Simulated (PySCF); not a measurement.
PySCF was given this input:
```python
from pyscf import gto, scf, dft

mol = gto.M(
    atom='''
F     0.01888970    1.09187156   -0.24723650
O    -0.02243225   -0.00276003    0.56897714
F     0.00105008   -1.08941820   -0.25852096
''',
    basis='cc-pvdz',
    verbose=4,
)

mf = dft.RKS(mol)
mf.xc = 'b97m_v'
mf.kernel()
```

Q: Predict the Mulliken (on the basis functions themselves) charges in atom order from B97M-V/cc-pVDZ (PySCF).

A: F1 -0.08, O2 0.16, F3 -0.08

Q: What is the computed nuclear repulsion energy (B97M-V/cc-pVDZ)?

A: 75.4314 Eh

Q: Predict the total energy from B97M-V/cc-pVDZ.

A: -274.5815 Eh

Q: Estimate the dipole moment that B97M-V/cc-pVDZ returns for this input.

A: 0.22 D

Q: Estimate the HOMO-LUMO gap that B97M-V/cc-pVDZ returns for this input.

A: 5.14 eV

Q: Roughly what does it cost on one core?

A: very roughly 40 core-seconds.
